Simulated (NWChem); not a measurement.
```csv
,SMILES,formula,geometry optimised at
A,[OH][AlH][Cl],AlH2OCl,PBE0/def2-SVP
B,[I][AlH][OH],AlH2OI,PBE0/def2-SVP
C,[Br][AlH][OH],AlH2OBr,PBE0/def2-SVP
D,[F][Mg][GeH3],MgGeH3F,PBE0/def2-SVP
```

**Question.** Rank by vertical ionisation energy (ΔSCF), lowest first, as NWChem gives it at B3LYP/def2-SVP; def2 core potentials past Kr. Flexible species stand in one conformer each, which need not be the lowest.

**Answer.** D (9.81 eV), B (10.05 eV), C (10.80 eV), A (11.25 eV)
